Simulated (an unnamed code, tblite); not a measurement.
Removing and adding an electron: C₂₄H₄₈O₁₈Sn₆ (started as a model of: [RSn(O)(O2CR')]6, R = Et, R' = Me). Charge 0, multiplicity 1. Geometry: PBE-D4/def2-SVP. The unnamed code, gas phase; energy differences of separate SCF runs; the oxidised species was run as a doublet alone; the reduced species was run as a doublet alone.

```xyz
96

Sn    0.762   -1.220    2.115
O     0.017   -2.150    0.338
Sn    0.421   -1.795   -1.729
O     1.100    0.223   -1.864
Sn    2.014    1.530   -0.430
O     1.415    0.711    1.458
O    -1.100   -0.223    1.864
Sn   -2.014   -1.530    0.430
O    -1.415   -0.711   -1.458
Sn   -0.762    1.220   -2.115
O    -0.017    2.150   -0.338
Sn   -0.421    1.795    1.729
C     2.568   -2.369    2.459
C     3.842   -1.844    1.815
O    -0.325   -2.797    3.249
O    -2.262   -3.008    2.082
C    -1.461   -3.319    3.019
C    -1.890   -4.449    3.934
O     0.849   -0.375    4.174
O    -0.123    1.665    3.923
C     0.417    0.738    4.609
C     0.589    1.011    6.090
C     2.292   -2.883   -1.885
C     2.380   -3.807   -3.096
O    -0.785   -3.619   -2.125
O    -2.556   -3.356   -0.725
C    -1.907   -3.964   -1.633
C    -2.547   -5.207   -2.217
O     0.122   -1.664   -3.923
O    -0.849    0.375   -4.174
C    -0.417   -0.738   -4.610
C    -0.589   -1.010   -6.090
C     4.097    0.976   -0.655
C     4.500    0.715   -2.102
O     2.262    3.008   -2.082
O     0.325    2.797   -3.249
C     1.461    3.319   -3.019
C     1.890    4.449   -3.934
O     2.556    3.356    0.725
O     0.785    3.619    2.125
C     1.907    3.964    1.633
C     2.547    5.207    2.216
C    -4.098   -0.976    0.655
C    -4.500   -0.715    2.102
C    -2.569    2.369   -2.458
C    -3.842    1.844   -1.814
C    -2.292    2.883    1.885
C    -2.381    3.806    3.096
H     2.630   -2.392    3.565
H     2.302   -3.387    2.111
H     4.720   -2.461    2.105
H     3.787   -1.869    0.708
H     4.061   -0.800    2.117
H    -1.407   -4.355    4.924
H    -2.991   -4.476    4.029
H    -1.566   -5.407    3.479
H     1.514    1.608    6.231
H    -0.257    1.612    6.472
H     0.692    0.066    6.654
H     3.083   -2.105   -1.889
H     2.357   -3.436   -0.926
H     3.346   -4.356   -3.109
H     1.563   -4.556   -3.090
H     2.296   -3.243   -4.045
H    -3.263   -5.652   -1.502
H    -3.101   -4.917   -3.133
H    -1.773   -5.939   -2.512
H    -1.507   -1.617   -6.230
H    -0.702   -0.066   -6.653
H     0.263   -1.602   -6.473
H     4.638    1.834   -0.208
H     4.254    0.098    0.000
H     5.569    0.417   -2.167
H     3.896   -0.093   -2.563
H     4.362    1.619   -2.727
H     1.406    4.356   -4.923
H     1.567    5.408   -3.479
H     2.991    4.476   -4.030
H     3.261    5.653    1.501
H     1.773    5.937    2.515
H     3.104    4.916    3.131
H    -4.255   -0.100   -0.001
H    -4.638   -1.836    0.209
H    -5.570   -0.417    2.167
H    -4.361   -1.618    2.728
H    -3.897    0.095    2.562
H    -2.302    3.387   -2.111
H    -2.630    2.392   -3.564
H    -4.719    2.462   -2.104
H    -4.061    0.800   -2.117
H    -3.786    1.869   -0.707
H    -2.356    3.437    0.926
H    -3.083    2.105    1.887
H    -3.347    4.356    3.108
H    -2.299    3.241    4.045
H    -1.564    4.554    3.092
```

In the def2 sets Sn takes a core potential; there is no spin–orbit coupling. The xTB rows come from tblite. Single mean-field runs in def2-SVP are fitted with def2-universal-jkfit.

```
           level  −HOMO (eV)  vertical IE (eV)  −LUMO (eV)  vertical EA (eV)  HOMO–LUMO gap (eV)  IE − EA (eV)                       remarks
        GFN1-xTB       11.49             12.81        8.71              7.29                2.79          5.52                             –
        GFN2-xTB       10.46             11.76        8.08              6.64                2.38          5.12                             –
 PBE-D4/def2-SVP        5.74                 –        1.91              0.48                3.83             –  HOMO above zero (-1 doublet)
 B97M-V/def2-SVP        6.18                 –        1.90              0.42                4.28             –  HOMO above zero (-1 doublet)
PBE0-D4/def2-SVP        7.02              8.06        1.16              0.21                5.86          7.85  HOMO above zero (-1 doublet)
```

Run but left out: PBE-D4/def2-SVP, B97M-V/def2-SVP (charge +1 doublet: an occupied level 0.06 to 0.09 eV above an empty one).   A HOMO above zero means that the electron is unbound at that level or that self-interaction error raises the level; the energy of removing that electron tells which. Raw xTB energy differences between charge states are shifted by several eV; the methods need an empirical correction for them. Sets without diffuse functions give affinities that are too small.

Wall-clock times with 96 atoms in the input: PBE-D4/def2-SVP single point in the unnamed code (2 runs), 6 to 7 s each on one NVIDIA H100 GPU, with 11 threads; B97M-V/def2-SVP single point in the unnamed code (2 runs), 8 to 13 s each on one NVIDIA H100 GPU, with 11 threads; PBE0-D4/def2-SVP single point in the unnamed code (3 runs), 7 to 27 s each on one NVIDIA H100 GPU, with 11 threads. They ran on 11 threads of AMD EPYC 7R13, plus one NVIDIA H100 GPU. The times give a sense of scale, and aren't a controlled comparison. The hosts were shared, so the times are rough. The unnamed code was a development build.
